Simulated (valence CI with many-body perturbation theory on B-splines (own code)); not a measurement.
# Which ion has this spectrum?

A relativistic CI+MBPT calculation for an atom or ion with 33 electrons gives these levels (eV):

```csv
J,Parity,E,g
3/2,odd,0.0,1.33
3/2,even,290.7,0.78
5/2,even,459.9,1.19
5/2,odd,769.7,0.84
7/2,odd,824.3,1.13
3/2,odd,841.4,1.45
5/2,odd,850.3,1.18
1/2,odd,862.3,0.64
5/2,even,1048.8,1.45
1/2,even,1075.6,2.00
3/2,even,1077.1,1.18
5/2,even,1129.6,0.96
3/2,even,1131.5,0.88
1/2,even,1131.6,0.19
```

The energies are calculated, and their last digits are not significant.

Q: Which is it?
A. Mt76+
B. Cn79+
C. Ds77+
D. Bh74+

A: C. Ds77+, ground level (4s^2 4p1/2^2 4p3/2) J=3/2.

Cost: the calculation behind this took 4.2 min of wall time on one thread of Arm Neoverse V1. The host was shared, so the time is rough.
